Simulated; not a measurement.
Results of a calculation; reference values are marked as such.
Species: the bismuth ion Bi3+. Configuration: [Hg] (the NIST ground configuration).

Level of theory: scalar-relativistic Kohn-Sham, BLYP, spin-polarised, spherical densities, finite nucleus; Fermi nuclear charge, rms radius 5.5211 fm (a radial shooting solver on a logarithmic mesh with Libxc functionals).

Energy parts (hartree):
part                       energy
total                 -21523.6440
kinetic                24395.5493
electron-nucleus      -53702.1557
Hartree                 8177.7088
exchange-correlation    -394.7465

Orbitals (lengths in bohr, moments of r in powers of bohr; <r^-3> diverges for s and p1/2; r(max) is where P^2 peaks):
orbital  occ.  eigenvalue (hartree)  <r^-3>       <r^4>      <r^2>    r(max)
1s          2             -3331.465       -   3.330e-07  0.0003463  0.009662
2s          2             -599.4818       -  0.00004780   0.005245   0.05620
2p          6             -513.2014   31040  0.00003997   0.004485   0.04690
3s          2             -145.4847       -    0.001711    0.03370    0.1585
3p          6             -120.8213    7233    0.001919    0.03501    0.1588
3d         10             -95.98581   871.5    0.001473    0.02901    0.1294
4s          2             -34.17214       -     0.03704     0.1605    0.3558
4p          6             -26.08710    1791     0.04988     0.1841    0.3759
4d         10             -16.82857   191.5     0.06651     0.2059    0.3814
5s          2              -6.81745       -      0.8549     0.7725    0.7703
4f         14              -6.63330   39.37      0.1039     0.2321    0.3419
5p          6              -4.54299   344.1       1.508      1.011    0.8596
5d         10              -2.00599   24.68       4.813      1.713     1.031
6s          2              -1.47028       -       30.22      4.564     1.815

The highest occupied level is 6s at -40.008 eV. Summed over all electrons, <r^2> = 41.21 bohr^2, which gives a Langevin (diamagnetic) susceptibility term of -32.6 x 10^-6 cm^3/mol. The density falls to 0.001 e/bohr^3 at r = 3.47 bohr.

Run on one thread of a shared host, so times are rough (Arm Neoverse V2): 0.27 s of CPU time, 0.27 s wall, 15 iterations on 2259 mesh points.
